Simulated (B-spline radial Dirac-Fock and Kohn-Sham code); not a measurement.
Method: configuration-average Dirac-Fock orbitals. Computed with a radial B-spline solver.

Q: This computed X-ray form factor belongs to an atom or ion in its tabulated ground configuration. Which?

| sin θ/λ (Å⁻¹) | f₀ |
| --- | --- |
| 0.2 | 71.633 |
| 0.25 | 67.716 |
| 0.35 | 60.347 |
| 0.45 | 53.903 |
| 0.8 | 37.980 |
| 0.9 | 34.760 |
| 1.1 | 29.278 |
| 3 | 11.089 |
| 4 | 7.499 |

A: At³⁺, with 82 electrons in [Xe] 4f14 5d10 6s2 6p2. f₀ tends to the number of electrons as s goes to zero, which the first rows give only roughly, and the rate of fall reflects the nuclear charge, 85.

Q: This computed X-ray form factor belongs to an atom or ion in its tabulated ground configuration. Which?

| sin θ/λ (Å⁻¹) | f₀ |
| --- | --- |
| 0.07 | 81.307 |
| 0.12 | 78.395 |
| 0.14 | 76.975 |
| 0.17 | 74.688 |
| 0.23 | 69.915 |
| 0.28 | 66.033 |
| 0.63 | 45.236 |
| 1.04 | 31.326 |
| 1.7 | 18.939 |

A: Rn³⁺, with 83 electrons in [Xe] 4f14 5d10 6s2 6p3. f₀ tends to the number of electrons as s goes to zero, which the first rows give only roughly, and the rate of fall reflects the nuclear charge, 86.

Q: This computed X-ray form factor belongs to an atom or ion in its tabulated ground configuration. Which?

```
sin θ/λ (Å⁻¹)      f₀
          0.1  12.989
         0.15  12.975
          0.2  12.955
          0.3  12.900
          0.9  12.152
          1.1  11.776
          1.4  11.135
            2   9.743
            6   4.032
```

A: Os⁶³⁺, with 13 electrons in [Ne] 3s2 3p1. f₀ tends to the number of electrons as s goes to zero, which the first rows give only roughly, and the rate of fall reflects the nuclear charge, 76.

Q: This computed X-ray form factor belongs to an atom or ion in its tabulated ground configuration. Which?

```
sin θ/λ (Å⁻¹)      f₀
         0.09  40.784
         0.27  39.126
         0.65  31.975
         1.01  24.513
         1.26  20.512
         1.96  14.097
         2.44  11.236
         4.72   4.819
         5.88   3.924
```

A: Ta³²⁺, with 41 electrons in [Kr] 4d5. f₀ tends to the number of electrons as s goes to zero, which the first rows give only roughly, and the rate of fall reflects the nuclear charge, 73.

Q: This computed X-ray form factor belongs to an atom or ion in its tabulated ground configuration. Which?

| sin θ/λ (Å⁻¹) | f₀ |
| --- | --- |
| 0.11 | 18.972 |
| 0.17 | 18.934 |
| 0.26 | 18.847 |
| 0.73 | 17.845 |
| 0.9 | 17.287 |
| 2.09 | 12.127 |
| 3.94 | 6.738 |
| 4.86 | 5.658 |
| 5.99 | 4.742 |

A: Pb⁶³⁺, with 19 electrons in [Ar] 3d1. f₀ tends to the number of electrons as s goes to zero, which the first rows give only roughly, and the rate of fall reflects the nuclear charge, 82.
